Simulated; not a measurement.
C₂H₁₀OSi, closed shell: a saddle search.

in.yaml

```yaml
crystal:
  periodic: [false, false, false]
  atoms:
    - {symbol: Si, position_ang: [-0.122600, 0.212200, 0.187200]}
    - {symbol: H, position_ang: [1.616100, -0.423900, -0.322100]}
    - {symbol: C, position_ang: [-0.554500, -1.516600, 0.834500]}
    - {symbol: C, position_ang: [-0.486000, 0.643200, -1.622700]}
    - {symbol: H, position_ang: [-1.153000, 1.042100, 0.889300]}
    - {symbol: H, position_ang: [1.956600, 0.478000, 0.465100]}
    - {symbol: O, position_ang: [1.202200, 1.113200, 1.003900]}
    - {symbol: H, position_ang: [-1.624100, -1.620500, 0.975400]}
    - {symbol: H, position_ang: [-0.079100, -1.701000, 1.792000]}
    - {symbol: H, position_ang: [-0.234500, -2.296700, 0.154600]}
    - {symbol: H, position_ang: [-1.547100, 0.800500, -1.777100]}
    - {symbol: H, position_ang: [0.025200, 1.554500, -1.913300]}
    - {symbol: H, position_ang: [-0.167800, -0.140500, -2.299000]}
    - {symbol: H, position_ang: [1.168600, 1.855500, 1.632300]}
basis:
  gaussian: {orbitals: def2-SVP}
hamiltonian: {xc: pbe0, dispersion: d4}
saddle:
  max_steps: 4
  mode_guess:
    - [-0.0928, 0.2209, 0.1927]
    - [0.3351, 0.1431, 0.0946]
    - [0.0634, 0.0736, -0.0030]
    - [0.0609, -0.0027, 0.0708]
    - [-0.1557, 0.0498, 0.0402]
    - [-0.0925, -0.6088, -0.5173]
    - [-0.1469, 0.0258, 0.0023]
    - [0.0538, 0.0427, -0.0421]
    - [-0.0008, 0.0156, 0.0095]
    - [0.0392, 0.0623, -0.0050]
    - [0.0517, -0.0296, 0.0477]
    - [0.0137, -0.0002, 0.0076]
    - [0.0233, -0.0135, 0.0620]
    - [-0.1524, 0.0212, 0.0399]
```

Run by:

```bash
dft run in.yaml --threads 8 --pin off --events-out ev --progress --plain --max-ram 19148MiB
```

The run's output:

```
Functional definition: PBE0
  name "PBE0"
  cite "Adamo & Barone, J. Chem. Phys. 110, 6158 (1999) doi:10.1063/1.478522"
  cite "Perdew, Burke & Ernzerhof, Phys. Rev. Lett. 77, 3865 (1996) doi:10.1103/PhysRevLett.77.3865"
  parent pbe
  parameter a = 0.25
  parameter kappa = 0.804
  parameter beta = 0.06672455060314922
  exchange = (1 - a)*pbe_x(kappa = kappa, mu = beta*pi^2/3) + a*exact_x
  correlation = pbe_c(beta = beta)
1192 factors; integrals over basis functions are off by at most 3.4e-4 eV
mean field evaluation 1: about -12137.1125 eV, gradient 6.5e1 eV
mean field evaluation 2: about -12134.0704 eV, gradient 7.4e1 eV
mean field evaluation 4: about -12146.3989 eV, gradient 3.2e0 eV
mean field evaluation 8: about -12146.4280 eV, gradient 5.8e-2 eV
mean field evaluation 16: about -12146.4280 eV, gradient 9.9e-6 eV
mean field -12146.42803560 eV, -446.3729971636 hartree, gradient 9.9e-6 eV, S^2 0.000000; 0 other end points of the search recorded, 0 dependent functions left out
the calculation of the forces begins
reference -12146.42806466 eV, -446.3729982316 hartree; 22, 22 occupied and 88, 88 virtual orbitals, 1192 factors
these checks for a lower state are left out or cut short: stability, starts, cluster_reference, orbital_swaps, neighbouring_geometries, increment
1192 factors; integrals over basis functions are off by at most 3.4e-4 eV
mean field -12146.43395689 eV, -446.3732147669 hartree, gradient 9.7e-7 eV, S^2 0.000000; 0 other end points of the search recorded, 0 dependent functions left out
the calculation of the forces begins
reference -12146.43398595 eV, -446.3732158351 hartree; 22, 22 occupied and 88, 88 virtual orbitals, 1192 factors
these checks for a lower state are left out or cut short: stability, starts, cluster_reference, orbital_swaps, neighbouring_geometries, increment
1192 factors; integrals over basis functions are off by at most 3.4e-4 eV
mean field -12146.43629697 eV, -446.3733007634 hartree, gradient 1.8e-6 eV, S^2 0.000000; 0 other end points of the search recorded, 0 dependent functions left out
the calculation of the forces begins
reference -12146.43632598 eV, -446.3733018297 hartree; 22, 22 occupied and 88, 88 virtual orbitals, 1192 factors
saddle step   1: F+E_penalty+E_count = -12146.64995689 eV  max|allowed force component| = 6.645e-1 eV/Å  curvature = -9.7917 eV/Å²  mode residual = 1.79e0 eV/Å²  Δτ_max = 0.0000 Å  (1 rotations, 3 force calls, 58 SCF iters)  cluster: 3 rotations left out, max|force component along them| = 3.586e-8 eV/Å
saddle step   2: F+E_penalty+E_count = -12146.72136708 eV  max|allowed force component| = 8.588e-1 eV/Å  curvature = -7.9338 eV/Å²  mode residual = 1.82e0 eV/Å²  Δτ_max = 0.1172 Å  (1 rotations, 3 force calls, 55 SCF iters)  cluster: 3 rotations left out, max|force component along them| = 1.272e-7 eV/Å
saddle step   3: F+E_penalty+E_count = -12146.72988223 eV  max|allowed force component| = 5.726e-1 eV/Å  curvature = -7.9317 eV/Å²  mode residual = 7.18e-1 eV/Å²  Δτ_max = 0.0697 Å  (1 rotations, 3 force calls, 51 SCF iters)  cluster: 3 rotations left out, max|force component along them| = 6.328e-8 eV/Å
saddle step   4: F+E_penalty+E_count = -12146.73844366 eV  max|allowed force component| = 4.416e-1 eV/Å  curvature = -7.8797 eV/Å²  mode residual = 4.83e-1 eV/Å²  Δτ_max = 0.0104 Å  (1 rotations, 3 force calls, 55 SCF iters)  cluster: 3 rotations left out, max|force component along them| = 5.109e-9 eV/Å
Error: the saddle search did not converge after 4 steps: max|allowed force component| = 4.42e-1 eV/Å (threshold 5.0e-2). At the last step the curvature along the mode is -7.880 eV/Å² (extrapolated from the last rotation, not read by a force call), negative, as on the way to a saddle point. To go on, set a larger `saddle.max_steps` (a set value also replaces the default of 250 for a search that goes on from a second negative curvature), or search again from the last step's geometry and mode. Where this run's directory can be resumed (`checkpoint.write`), a resume goes on for up to `saddle.max_steps` more
F+E_penalty+E_count at the last step = -12146.73844366 eV
to start another search from the last step: its geometry and its mode (saddle.mode_guess, Cartesian):
  atoms:
    - { symbol: Si, position_ang: [-0.11129985, 0.19256295, 0.17099837] }
    - { symbol: H, position_ang: [1.57772431, -0.38409616, -0.27419905] }
    - { symbol: C, position_ang: [-0.56349888, -1.53305206, 0.79941140] }
    - { symbol: C, position_ang: [-0.49496358, 0.60819445, -1.63349056] }
    - { symbol: H, position_ang: [-1.09078546, 1.07236171, 0.91767829] }
    - { symbol: H, position_ang: [1.90855162, 0.50325401, 0.48585985] }
    - { symbol: O, position_ang: [1.20378355, 1.14448242, 1.03141296] }
    - { symbol: H, position_ang: [-1.65480550, -1.61027143, 0.96796108] }
    - { symbol: H, position_ang: [-0.06629494, -1.70236913, 1.77165065] }
    - { symbol: H, position_ang: [-0.23343650, -2.33147516, 0.11329962] }
    - { symbol: H, position_ang: [-1.57850753, 0.79183894, -1.76528225] }
    - { symbol: H, position_ang: [0.03264858, 1.53939938, -1.90869564] }
    - { symbol: H, position_ang: [-0.16187510, -0.18094715, -2.32867139] }
    - { symbol: H, position_ang: [1.23275929, 1.89011724, 1.65216667] }
  mode_guess:
    - [-0.07624150, 0.22273741, 0.18712926]
    - [0.35530978, 0.13869711, 0.11010151]
    - [0.06618458, 0.06428100, -0.00158187]
    - [0.06036394, 0.00301614, 0.06225944]
    - [-0.16528238, 0.05626972, 0.04577311]
    - [-0.13578488, -0.59999563, -0.51165642]
    - [-0.08463192, 0.02945856, 0.01202186]
    - [0.04912741, 0.03959438, -0.03432505]
    - [0.00611744, 0.00614341, 0.01379091]
    - [0.03342691, 0.05214994, -0.00890095]
    - [0.04559262, -0.02413538, 0.04285762]
    - [0.01308746, 0.00649243, 0.00203032]
    - [0.02351027, -0.00974343, 0.05372385]
    - [-0.19077973, 0.01503434, 0.02677639]


[the SCF lines of later steps are left out]
```

Hardware: 8 CPU threads of an Intel Xeon, shared host. Wall time 23 s; peak host memory 0.61 GiB.


The run did not converge within its limit. Four steps were allowed, too few from this start.